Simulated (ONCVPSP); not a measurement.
What one change does to a pseudopotential (Cm, ONCV)

ONCVPSP 4.0.1 input, shortened (lines: element, Z, core and valence counts, functional; n l f; lmax; l rc ep ncon nbas qcut; lloc lpopt rc5 dvloc0; l nproj debl; icmod fcfact rcfact), LDA (Perdew-Zunger), scalar-relativistic:

```
  Cm 96.00   12    6        3      upf
    1    0    2.00
    2    0    2.00
    2    1    6.00
    3    0    2.00
    3    1    6.00
    3    2   10.00
    4    0    2.00
    4    1    6.00
    4    2   10.00
    4    3   14.00
    5    0    2.00
    5    1    6.00
    5    2   10.00
    5    3    7.00
    6    0    2.00
    6    1    6.00
    6    2    2.00
    7    0    1.00
    3
    0    2.55    0.00    4    8    4.50
    1    2.75    0.00    4    7    4.50
    2    1.50    0.00    5    9    9.40
    3    1.00    0.00    3    7   12.00
    4    5    0.90    0.00
    0    2    2.00
    1    2    2.10
    2    2    0.40
    3    1    2.40
    3    2.00    1.25
```

All-electron outer shells of the reference configuration (LDA (Perdew-Zunger), scalar-relativistic, ld1.x):

```tsv
shell	level (eV)	outermost node (bohr)	outermost maximum (bohr)
5p	-246.70	0.38	0.65
5d	-120.30	0.40	0.73
6s	-55.50	0.71	1.23
6p	-25.38	0.82	1.49
5f	-6.18	0.40	0.91
7s	-4.47	1.60	3.23
6d	-1.81	0.98	2.31
```

Change: core correction Teter function, fcfact 4.7, rcfact 1.25.

Cutoffs: the cutoffs (Ha) at which the residual kinetic energy of the hardest occupied pseudo-wave falls to 1 and 0.1 mHa per electron; they do not see the model core or the augmentation charge, which bear on the density cutoff. Errors are all-electron minus pseudo energies relative to the spin-unpolarised reference configuration.

Problem. How do hardness, ghosts and transferability respond?

Solution. The potential gets neither clearly harder nor softer (68 Ha and 186 Ha → 68 Ha and 186 Ha); both files keep a bound ghost (p, s); the errors of the 4 common tests hardly move. A model core, the more so a compact one, raises the density cutoff, which this test does not measure.

| quantity | base | changed |
| --- | --- | --- |
| cutoff, loose | 68 Ha | 68 Ha |
| cutoff, tight | 186 Ha | 186 Ha |
| bound ghosts | s, p | s, p |
| GHOST(+) flags under 300 eV | s at 60.5 eV | s at 60.5 eV |
| error for 5d10 5f7 6s2 6p6 6d1 7s2, meV [ΔE -2.60 eV] | +1.8 | +1.8 |
| error for 5d10 5f7 6s2 6p6 6d1 7s1, meV [ΔE 4.79 eV] | -1.1 | -1.1 |
| error for 5d10 5f7 6s2 6p6 6d1 7s0, meV [ΔE 17.94 eV] | -7.3 | -7.4 |
| error for 5d9 5f7 6s2 6p6 6d1 7s2, meV [ΔE 125.65 eV] | +100 | +96 |
| s: phases at 2.59 bohr within 0.05 rad from the reference energy up to (Ha; the scan ends near 5) | 1.8 | 1.8 |
| p: phases at 2.79 bohr within 0.05 rad from the reference energy up to (Ha; the scan ends near 5) | 3.6 | 3.6 |
| d: phases at 1.52 bohr within 0.05 rad from the reference energy up to (Ha; the scan ends near 5) | to the end of the scan | to the end of the scan |
| f: phases at 1.01 bohr within 0.05 rad from the reference energy up to (Ha; the scan ends near 5) | to the end of the scan | to the end of the scan |
| rms error of d²Exc/dni dnj with the model core, mHa | 2.79 | 2.19 |

 A true bound ghost makes a file unfit for plane-wave use even where its test errors are small: the radial tests pick states by their node count and pass the ghost by.

Of two timed runs behind this, the shorter needed 20 s of wall time and the longer 21 s, on one thread (processor not recorded).
